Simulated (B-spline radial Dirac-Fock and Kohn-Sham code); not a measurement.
**Ionisation of each subshell: At⁶⁸⁺**

System: At⁶⁸⁺ in the configuration 1s2 2s2 2p6 3s2 3p5; nuclear rms radius 5.5391 fm (A = 210).

These are calculated numbers from a radial B-spline solver; the model is ΔSCF Dirac-Fock with Breit, self-energy and vacuum polarisation, finite nucleus, configuration average. Electron correlation is not included. Energies are counted from the vacuum level. Subshells whose hole state is unreliable or did not converge are left out.

All terms are in eV, carry their sign (relaxation lowers the binding energy) and add up to the binding energy; ⟨r⟩ is the mean radius of the orbital in the initial state.

| subshell | −ε (Koopmans) | relaxation | Breit | self-energy | vacuum polarisation | binding energy | ⟨r⟩ (bohr) |
| --- | --- | --- | --- | --- | --- | --- | --- |
| K | 102112.7 | -36.79 | -365.99 | -249.96 | 55.93 | 101515.9 | 0.015 |
| L1 | 23148.7 | -7.95 | -43.77 | -39.74 | 8.44 | 23065.7 | 0.063 |
| L2 | 22494.1 | -10.84 | -70.01 | -2.36 | 0.74 | 22411.6 | 0.052 |
| M1 | 9145.7 | -0.97 | -10.50 | -10.69 | 2.22 | 9125.8 | 0.155 |
| M2,3 | 8424.9 | -1.05 | -11.86 | -1.19 | 0.04 | 8410.8 | 0.159 |

For the deepest level, K (1s), the Breit terms make up -0.361 % of the binding energy, QED -0.191 % and orbital relaxation -0.036 %.

Going to the tabulated ground configuration of the next ion removes an electron from M2,3 (3p), computed at 8410.8 eV. NIST lists 8180 ± 50 eV as the ionisation energy of this species (theoretical), -230.80 eV from the computed value. Where a p, d or f shell is open in either ion the computed value averages over both j values and all terms, while the table refers to the lowest levels; that difference holds spin-orbit splitting (largest in heavy or highly charged ions), term energies where several electrons share open shells, and correlation, and it can reach 10 % or more.
